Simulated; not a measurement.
Results of a calculation; reference values are marked as such.
Species: the bohrium ion Bh10+. Configuration: [Rn] 5f10 6f1 (not the ground configuration).

Code: a radial shooting solver on a logarithmic mesh with Libxc functionals. Model: scalar-relativistic Kohn-Sham, SCAN, spin-polarised, spherical densities, finite nucleus; open shells are filled with parallel spins first (spin-orbit coupling, left out, can overturn this in heavy ions); meta-GGA in the generalised Kohn-Sham scheme; Fermi nuclear charge, rms radius 5.97 fm (estimated from 0.836 A^(1/3) + 0.57 fm).

Energy parts (eV):
total: -1128031.32
kinetic: 1439140.58
electron-nucleus: -2940695.79
Hartree: 390363.75
exchange-correlation: -16839.85

Orbitals (lengths in bohr, moments of r in powers of bohr; <r^-3> diverges for s and p1/2; r(90%) holds 90 % of the orbital's charge):
orbital  occ.  eigenvalue (eV)       <r^4>  <r^-3>   <1/r>  r(90%)
1s down     1        -170211.6   8.311e-08       -   166.9  0.0202
1s up       1        -170211.5   8.311e-08       -   166.9  0.0202
2s up       1        -34077.19  0.00001043       -   39.45  0.0707
2s down     1        -34077.11  0.00001043       -   39.45  0.0707
2p up       3        -26446.19  0.00001161   93310   29.47  0.0725
2p down     3        -26446.10  0.00001161   93310   29.47  0.0725
3s up       1        -9164.092   0.0003682       -   14.22   0.172
3s down     1        -9163.290   0.0003682       -   14.22   0.172
3p up       3        -7107.821   0.0005118   24090   11.51   0.187
3p down     3        -7106.836   0.0005117   24100   11.51   0.187
3d up       5        -5730.322   0.0004085    2255   10.43   0.177
3d down     5        -5729.376   0.0004084    2255   10.43   0.177
4s up       1        -2684.577    0.006945       -   6.227   0.355
4s down     1        -2683.892    0.006945       -   6.225   0.355
4p up       3        -2016.106     0.01071    6857   5.201   0.397
4p down     3        -2015.525     0.01070    6855   5.200   0.397
4d up       5        -1488.812     0.01308   602.2   4.667   0.419
4d down     5        -1488.079     0.01305   602.1   4.667   0.418
4f up       7        -982.4848     0.01235   140.6   4.316   0.414
4f down     7        -981.2956     0.01232   140.6   4.316   0.414
5s up       1        -795.0280      0.1044       -   2.921   0.697
5s down     1        -790.8891      0.1037       -   2.930   0.695
5p up       3        -575.5771      0.1791    1890   2.449   0.798
5p down     3        -570.4964      0.1792    1901   2.454   0.798
5d up       5        -385.3997      0.3044   147.7   2.103   0.914
5d down     5        -380.3988      0.3084   147.8   2.101   0.917
6s up       1        -257.3792       1.665       -   1.365    1.39
6s down     1        -256.3282       1.684       -   1.354    1.40
5f up       7        -207.5166      0.7154   25.21   1.695    1.14
5f down     3        -203.2400      0.7342   25.00   1.688    1.15
6p up       3        -194.2656       3.271   429.5   1.111    1.65
6p down     3        -193.2432       3.223   434.5   1.116    1.64
6f up       1         -88.5945       22.74   4.506  0.6798    2.70

The highest occupied level is 6f up at -88.594 eV. Spin moment in Bohr magnetons: 5.

Empty levels of this run are not shown, since the potential may be unsettled where no density lies.

Time and hardware: the calculation behind this took 0.34 s of wall time on one thread (processor not recorded).
